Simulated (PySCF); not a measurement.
# Basis-set dependence of the excitation energy of Fr

Fr [Rn] 7s1 (2S) → Fr [Rn] 6d1 (2D). All values are computed (PySCF 2.14, energy differences of UHF-based or UKS calculations, no spin-orbit coupling). Values in eV.

```csv
basis,Hamiltonian,functions,UHF,r2SCAN,PBE0
aug-cc-pVDZ-X2C,spin-free X2C,70,1.854,1.712,1.740
ANO-RCC-VTZP,spin-free X2C,97,2.022,1.765,1.812
aug-cc-pVTZ-X2C,spin-free X2C,100,1.846,1.704,1.742
ANO-RCC-VQZP,spin-free X2C,113,2.020,1.765,1.819
aug-cc-pwCVTZ-X2C,spin-free X2C,125,1.845,n/a,n/a
```
